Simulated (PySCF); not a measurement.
Geometry:
```json
{"atom": "C1", "x (Å)": "-2.625", "y (Å)": "-0.617", "z (Å)": "0.360"}
{"atom": "N2", "x (Å)": "-1.212", "y (Å)": "-0.673", "z (Å)": "-0.110"}
{"atom": "C3", "x (Å)": "-1.109", "y (Å)": "-0.073", "z (Å)": "-1.472"}
{"atom": "C4", "x (Å)": "-0.743", "y (Å)": "-2.090", "z (Å)": "-0.151"}
{"atom": "C5", "x (Å)": "-0.371", "y (Å)": "0.100", "z (Å)": "0.877"}
{"atom": "O6", "x (Å)": "0.955", "y (Å)": "0.034", "z (Å)": "0.498"}
{"atom": "C7", "x (Å)": "1.607", "y (Å)": "1.238", "z (Å)": "0.321"}
{"atom": "F8", "x (Å)": "1.042", "y (Å)": "1.913", "z (Å)": "-0.693"}
{"atom": "F9", "x (Å)": "1.480", "y (Å)": "1.987", "z (Å)": "1.413"}
{"atom": "H10", "x (Å)": "-2.962", "y (Å)": "0.427", "z (Å)": "0.371"}
{"atom": "H11", "x (Å)": "-2.689", "y (Å)": "-1.042", "z (Å)": "1.370"}
{"atom": "H12", "x (Å)": "-3.250", "y (Å)": "-1.200", "z (Å)": "-0.326"}
{"atom": "H13", "x (Å)": "-1.443", "y (Å)": "0.970", "z (Å)": "-1.433"}
{"atom": "H14", "x (Å)": "-1.745", "y (Å)": "-0.650", "z (Å)": "-2.154"}
{"atom": "H15", "x (Å)": "-0.066", "y (Å)": "-0.114", "z (Å)": "-1.801"}
{"atom": "H16", "x (Å)": "-1.343", "y (Å)": "-2.638", "z (Å)": "-0.887"}
{"atom": "H17", "x (Å)": "-0.868", "y (Å)": "-2.538", "z (Å)": "0.843"}
{"atom": "H18", "x (Å)": "0.315", "y (Å)": "-2.101", "z (Å)": "-0.435"}
{"atom": "H19", "x (Å)": "-0.760", "y (Å)": "1.128", "z (Å)": "0.910"}
{"atom": "H20", "x (Å)": "-0.514", "y (Å)": "-0.386", "z (Å)": "1.854"}
{"atom": "H21", "x (Å)": "2.661", "y (Å)": "1.019", "z (Å)": "0.104"}
```

Total charge +1.

Geometry: PBE0-D3(BJ)/def2-SVP; GIAO absolute shieldings from PySCF 2.14.0 with density-fitted response routines, gas phase, non-relativistic, averaged over equivalent atoms.

At B97-2/pcSseg-1 (213 basis functions, 64 s wall time on 1 thread of an Arm Neoverse N1, shared host):
```csv
atoms,σ (ppm)
C7,66.4
C5,99.8
C1/C3/C4,133.0
N2,180.7
O6,211.7
F8/F9,274.1
H21,24.95
H19/H20,26.79
H10/H11/H12/H13/H14/H15/H16/H17/H18,28.37
```

Q: What do these become at PBE0/pcSseg-1?

A: 
```csv
atoms,σ at PBE0/pcSseg-1,change
C7,65.8,-0.6
C5,99.6,-0.2
C1/C3/C4,133.0,+0.0
N2,182.2,+1.5
O6,212.0,+0.3
F8/F9,272.9,-1.2
H21,24.85,-0.10
H19/H20,26.69,-0.10
H10/H11/H12/H13/H14/H15/H16/H17/H18,28.27,-0.10
```

The largest change is at N2 (ammonium nitrogen). Cost: 213 basis functions, 68 s wall time on 1 thread of an Arm Neoverse N1, shared host. The order of the carbon signals is the same at both levels.
